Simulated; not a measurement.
Which is lower?

The two ends of one reaction step of CH5BrOSi, closed shell (PBE0-D4/def2-TZVP).

A:

```
9
angstrom
Si -0.4023 0.1671 -0.4299
Br -0.3427 -1.2877 -2.1255
O 0.4834 1.4922 -0.8040
H 0.2830 1.9537 -1.6197
H -1.8378 0.5038 -0.2708
C 0.3397 -0.5922 1.0792
H 1.3784 -0.8719 0.8933
H -0.2151 -1.4862 1.3704
H 0.3134 0.1210 1.9072
```

B:

```csv
atom,x (Å),y (Å),z (Å)
Si1,-0.7689,0.7431,0.1484
Br2,1.6608,-0.5068,-2.5281
O3,-0.4917,1.1705,-1.2959
H4,0.5559,0.4004,-1.9880
H5,-1.8076,1.4552,0.9295
C6,0.0884,-0.6111,1.0393
H7,0.8343,-1.0744,0.3911
H8,-0.6407,-1.3604,1.3639
H9,0.5695,-0.2165,1.9399
```

Basis: def2-TZVPP; cores frozen in the correlated methods. Filled d shells of the heavier atoms are correlated. The def2 sets are not built for correlating such inner shells, so the correlated values are less sure here. B3LYP uses VWN-RPA correlation.

(1) Which structure is lower at CCSD(T), and by how much? (An estimate is asked for; the value comes from the calculation.)

The T1 diagnostic stays at or below 0.014.

Results:

(1) By the calculation: A, by 2.615 eV (electronic energy, against the other). By their contacts, A is CH₅BrOSi ([CH3][SiH]([OH])[Br]) and B is a complex of CH₄OSi ([CH3][SiH][O]) + HBr.

All methods give the same order:

```csv
method,E(B) − E(A) (eV)
SPW92,2.389
PBE-D4,2.348
BLYP-D4,2.198
r2SCAN-D4,2.548
B97M-V,2.578
PBE0-D4,2.628
B3LYP-D4,2.448
r2SCAN0-D4,2.739
BHLYP-D4,2.750
CAM-B3LYP-D4,2.547
wB97X-V,2.678
wB97M-V,2.649
B2PLYP,2.493
PBE-QIDH,2.746
RPA on PBE,2.511
HF,3.022
MP2,2.583
CCSD,2.708
CCSD(T),2.615
```

Labels in which every atom is bracketed show which atoms are joined, not bond orders.

For scale, one of the runs: CCSD(T)/def2-TZVPP, 222 basis functions, launched by `dft run in.yaml --threads 4 --pin off --events-out ev --progress --plain --max-ram 9574MiB`. Time: 2.2 min of wall clock on 4 CPU threads of an Arm Neoverse V1; the host was shared. Peak host memory: 3.5 GiB.
